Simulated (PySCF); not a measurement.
C3H12GaP, neutral, multiplicity 1.

```xyz
17

Ga     0.0000     0.0000     0.5761
C     -0.9121     1.7669     0.8069
H     -0.3339     2.5967     0.3687
H     -1.0225     1.9811     1.8843
H     -1.9236     1.7762     0.3691
C      1.9862    -0.0935     0.8069
H      2.2269    -0.1051     1.8843
H      2.5000     0.7778     0.3691
H      2.4158    -1.0092     0.3687
C     -1.0741    -1.6734     0.8069
H     -1.2045    -1.8760     1.8843
H     -0.5764    -2.5540     0.3691
H     -2.0819    -1.5876     0.3687
P      0.0000     0.0000    -2.1173
H     -1.2292     0.0503    -2.8293
H      0.5710    -1.0897    -2.8293
H      0.6582     1.0394    -2.8293
```

Coordinates come from a B3LYP-D3(BJ)/def2-SVP optimisation. The isomer is the one that the SMILES or the coordinates give; other isomers of the formula were not compared.

Method: PBE/pcSseg-1 (PySCF). Non-relativistic, no solvent.

### Question
Give the absolute GIAO shielding of each atom: isotropic value and principal components (ppm). (The exact figures need the calculation; the answer reports its results.)

### Answer

```json
[
 {"atom": "Ga1", "σ(iso)": "1216.6", "σ11": "1195.5", "σ22": "1227.2", "σ33": "1227.2", "span": "31.7"},
 {"atom": "C2", "σ(iso)": "184.7", "σ11": "181.2", "σ22": "184.1", "σ33": "188.8", "span": "7.6"},
 {"atom": "H3", "σ(iso)": "31.4", "σ11": "26.8", "σ22": "29.0", "σ33": "38.3", "span": "11.5"},
 {"atom": "H4", "σ(iso)": "31.4", "σ11": "26.9", "σ22": "28.0", "σ33": "39.2", "span": "12.3"},
 {"atom": "H5", "σ(iso)": "31.4", "σ11": "26.8", "σ22": "29.0", "σ33": "38.3", "span": "11.5"},
 {"atom": "C6", "σ(iso)": "184.7", "σ11": "181.2", "σ22": "184.1", "σ33": "188.8", "span": "7.6"},
 {"atom": "H7", "σ(iso)": "31.4", "σ11": "26.9", "σ22": "28.0", "σ33": "39.2", "span": "12.3"},
 {"atom": "H8", "σ(iso)": "31.4", "σ11": "26.8", "σ22": "29.0", "σ33": "38.3", "span": "11.5"},
 {"atom": "H9", "σ(iso)": "31.4", "σ11": "26.8", "σ22": "29.0", "σ33": "38.3", "span": "11.5"},
 {"atom": "C10", "σ(iso)": "184.7", "σ11": "181.2", "σ22": "184.1", "σ33": "188.8", "span": "7.6"},
 {"atom": "H11", "σ(iso)": "31.4", "σ11": "26.9", "σ22": "28.0", "σ33": "39.2", "span": "12.3"},
 {"atom": "H12", "σ(iso)": "31.4", "σ11": "26.8", "σ22": "29.0", "σ33": "38.3", "span": "11.5"},
 {"atom": "H13", "σ(iso)": "31.4", "σ11": "26.8", "σ22": "29.0", "σ33": "38.3", "span": "11.5"},
 {"atom": "P14", "σ(iso)": "524.8", "σ11": "519.0", "σ22": "527.7", "σ33": "527.7", "span": "8.6"},
 {"atom": "H15", "σ(iso)": "28.4", "σ11": "24.4", "σ22": "24.9", "σ33": "35.8", "span": "11.4"},
 {"atom": "H16", "σ(iso)": "28.4", "σ11": "24.4", "σ22": "24.9", "σ33": "35.8", "span": "11.4"},
 {"atom": "H17", "σ(iso)": "28.4", "σ11": "24.4", "σ22": "24.9", "σ33": "35.8", "span": "11.4"}
]
```
